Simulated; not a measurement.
CH$_{2}$N, charge +1, singlet, at a GFN2-xTB geometry.

Here is a job for the program.
Input:
```yaml
crystal:
  periodic: [false, false, false]
  atoms:
    - {symbol: C, position_ang: [-0.00000000, -0.00000000, -0.60033760]}
    - {symbol: N, position_ang: [0.00000000, 0.00000000, 0.53266898]}
    - {symbol: H, position_ang: [-0.00000000, -0.00000000, -1.67489223]}
    - {symbol: H, position_ang: [0.00000000, 0.00000000, 1.54823496]}
basis:
  gaussian:
    orbitals: def2-SV_P_.json
hamiltonian:
  xc: r2scan
total_charge: 1
```
The basis file holds def2-SV(P) in the JSON format of the Basis Set Exchange.

**Question.** What does this run give for the number of basis functions, total energy?

**Answer.** 
```yaml
number_of_basis_functions: 32
total_energy: -93.564555 Ha
```
